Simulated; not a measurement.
Harmonic frequencies (cm⁻¹) at PBE0-D4/def2-TZVP from the program: 121, 216, 408, 503, 608, 644, 668, 1973, 1989.

**Question.** Which molecule is it?
A. `[F][SnH2][I]`
B. `[Br][SnH3]`
C. `[F][Sn]([F])([Cl])[I]`
D. `[Br][SnH2][Br]`

**Answer.** A.

Wall-clock times of runs on species here: PBE0-D4/def2-TZVP vibrational analysis (4 runs), 29 to 79 s each. They ran on 2 to 4 threads of AMD EPYC 7R13 or Arm Neoverse V1 (where recorded), plus one NVIDIA H100 GPU for one of the runs. Some shared hosts and GPUs; development build.
